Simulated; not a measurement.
Cost and result for the atomization energy of C3H9ClGaN (`CC[N](C)[GaH][Cl]`) (15 atoms, 14 bonds).

```tsv
atom	x (Å)	y (Å)	z (Å)
C1	-0.075	1.529	1.081
C2	0.797	0.453	0.452
N3	0.064	-0.509	-0.345
C4	-0.749	-1.432	0.410
Ga5	0.123	-0.566	-2.151
Cl6	1.389	0.916	-3.057
H7	0.538	2.219	1.667
H8	-0.827	1.106	1.751
H9	-0.591	2.104	0.308
H10	1.344	-0.082	1.242
H11	1.549	0.929	-0.182
H12	-0.143	-1.990	1.137
H13	-1.222	-2.160	-0.254
H14	-1.550	-0.930	0.966
H15	-0.647	-1.585	-3.025
```

Total charge 0; spin multiplicity 1. Correlated methods include outer-core shells of Ga, which these sets cover unevenly. Scalar relativity is left out up to krypton. All single points use the PBE0-D4/def2-TZVP geometry. It is one conformer, not always the lowest. Program: an electronic-structure code. All runs use 2 threads of an AMD EPYC 7R13 on a shared host and a share of an NVIDIA H100 80 GB. Times are those of one run each, without the atoms' runs, and a repeat can differ threefold. Electronic energies, without spin–orbit coupling; frozen cores. CCSD(T)/CBS adds CCSD(T) − MP2 in def2-TZVPP to the MP2 limit, and its time is that of the two runs behind it. T1 = 0.013. With those shells the extrapolation isn't a true limit. B3LYP takes the VWN-RPA correlation (the form of Gaussian; ORCA's B3LYP/G).

CCSD(T)/CBS is a level of theory with its own doubt, some kJ/mol a heavy atom from the limit and from the frozen cores, so smaller differences don't rank the functionals.

```csv
level,functions,wall time,atomization (kcal/mol),difference from CCSD(T)/CBS,per bond
B2PLYP/def2-TZVPP,340,3.6 s,1274.2,-16.5,-1.2
ωB97M-V/def2-TZVPP (with forces),340,4.3 s,1290.9,0.2,0.0
r2SCAN-D4/def2-TZVPP (with forces),340,4.3 s,1291.2,0.5,0.0
PBE0-D4/def2-TZVPP,340,5.5 s,1294.0,3.3,0.2
PBE-D4/def2-TZVPP (with forces),340,6 s,1310.7,20.0,1.4
B3LYP-D4/def2-TZVPP (with forces),340,6.5 s,1286.9,-3.8,-0.3
ωB97X-V/def2-TZVPP,340,6.5 s,1293.6,2.9,0.2
CCSD(T)/def2-TZVPP,340,10 s,1261.6,-29.1,-2.1
MP2/def2-QZVPP,657,11 s,1294.1,3.4,0.2
CCSD(T)/CBS(def2),–,21 s,1290.7,0.0,0.0
```

From PBE to PBE0 (25 % exact exchange), in def2-TZVPP and without D4, the atomization energy moves by −15.5 kcal/mol: exact exchange takes away binding that semilocal exchange gives to molecules. The D4 term adds +14.0 kcal/mol with B3LYP and +7.5 kcal/mol with PBE0; it sums over pairs of atoms, weighted by their polarisabilities, and B3LYP, whose exchange is more repulsive, gets the larger term. In def2-TZVPP, CCSD(T) changes the Hartree–Fock value by +316.7 kcal/mol (the triples alone add +18.0 kcal/mol) and MP2 changes it by +332.1 kcal/mol; breaking electron pairs costs correlation energy, which Hartree–Fock lacks.
